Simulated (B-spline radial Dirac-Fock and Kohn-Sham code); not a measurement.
# Two-hole binding energies of Mt⁴⁺

System: the Mt⁴⁺ ion, configuration [Rn] 5f14 6d5 (predicted ground configuration).

Input file task.json (cfg lists n, l and occupation; rrms is the nuclear radius in fm):

```json
{"items": [{
  "Z": 109,
  "q": 4,
  "cfg": [[1, 0, 2], [2, 0, 2], [2, 1, 6], [3, 0, 2], [3, 1, 6], [3, 2, 10], [4, 0, 2], [4, 1, 6], [4, 2, 10], [4, 3, 14], [5, 0, 2], [5, 1, 6], [5, 2, 10], [5, 3, 14], [6, 0, 2], [6, 1, 6], [6, 2, 5]],
  "A": 277,
  "rrms": 6.0196,
  "do": ["binding", "quiet", "double"]
}]}
```

Command: `python xray_run.py task.json out`

Method: Dirac-Fock energy differences between relaxed states, corrected for Breit and QED terms. Computed with a radial atomic solver. U is the two-hole binding energy less the two single-hole energies, the effective repulsion of the holes after relaxation. Each two-hole energy is an average over J within one jj subconfiguration.

```
          holes  E(a) (eV)  E(b) (eV)  E(ab) (eV)  U (eV)
   1s⁻¹ 3p1/2⁻¹   177359.8     9145.6    186790.7   285.3
   2s⁻¹ 2p1/2⁻¹    35829.3    34762.8     71041.0   448.9
        2p1/2⁻²    34762.8    34762.8     70179.6   654.0
        2p3/2⁻²    25588.2    25588.2     51567.1   390.7
   2s⁻¹ 3d3/2⁻¹    35829.3     6169.4     42180.1   181.4
   2s⁻¹ 3d5/2⁻¹    35829.3     5780.4     41776.7   167.0
2p1/2⁻¹ 3d5/2⁻¹    34762.8     5780.4           ?       ?
2p3/2⁻¹ 3d3/2⁻¹    25588.2     6169.4     31938.5   181.0
        3p1/2⁻²     9145.6     9145.6     18439.8   148.5
        3p3/2⁻²     6926.4     6926.4     13962.2   109.3
3d3/2⁻¹ 3d5/2⁻¹     6169.4     5780.4     12080.5   130.7
        3d5/2⁻²     5780.4     5780.4     11686.6   125.8
4d3/2⁻¹ 4d5/2⁻¹     1546.7     1441.9      3037.0    48.5
        4d5/2⁻²     1441.9     1441.9      2930.8    47.1
```

Task: Give the missing two-hole energy and U.

Result: E(ab) = 40763.5 eV and U = 220.2 eV.

Run: 110 s of CPU time on 1 thread of Neoverse-N1 (shared host), peak memory 0.67 GiB.
